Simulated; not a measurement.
**Relaxing a trial structure of CH4AlBF2Mg**

The starting geometry of this gas-phase singlet was optimised with GFN2-xTB.

```xyz
10

C    -0.7312    1.0308    0.4576
Al    0.9149    0.6831    1.4061
B    -1.0327    0.2121   -0.7435
F     1.7098    0.6601    2.8587
F     2.1239    0.4849    0.1681
Mg    0.8427    1.5141   -1.1907
H    -2.1038    0.2549   -1.2420
H    -0.2002   -0.5332   -1.2119
H    -1.5058    1.5927    0.9772
H     1.4882    2.3069   -2.3878
```

Task: Predict what it relaxes into with B3LYP-D3(BJ)/def2-SVP.

Result: It rearranges, giving a structure with F5 bridging Al2 and Mg6, H8 bridging B3 and Al2, given below by its coordinates. Contacts that open: B3–Mg6 (2.33 → 3.01 Å). Contacts that close: Al2–B3 (2.94 → 2.21 Å), Al2–H8 (3.09 → 1.89 Å).

The energy falls by 0.57 eV over 26 steps:

| step | E − E(last) (eV) |
| --- | --- |
| 1 | 0.570 |
| 4 | 0.250 |
| 7 | 0.192 |
| 9 | 0.186 |
| 12 | 0.184 |
| 15 | 0.176 |
| 18 | 0.043 |
| 20 | 0.005 |
| 23 | 0.000 |
| 26 | 0.000 |

Final geometry (Å):

| atom | x (Å) | y (Å) | z (Å) |
| --- | --- | --- | --- |
| C | -0.6144 | 1.4213 | 0.1506 |
| Al | 0.7324 | 0.4242 | 1.0212 |
| B | -1.0403 | 0.0567 | -0.2410 |
| F | 1.2056 | -0.2109 | 2.4771 |
| F | 2.0869 | 0.6724 | -0.0834 |
| Mg | 1.0603 | 1.9594 | -1.2548 |
| H | -2.0730 | -0.4453 | -0.5984 |
| H | -0.1165 | -0.8307 | -0.1007 |
| H | -1.3439 | 2.2306 | 0.2430 |
| H | 1.6086 | 2.9284 | -2.5217 |

Frequencies at the end are all real (lowest 100 cm⁻¹). Run with an electronic-structure code, 80 s on 2 threads of Arm Neoverse V1, with other jobs on the host.
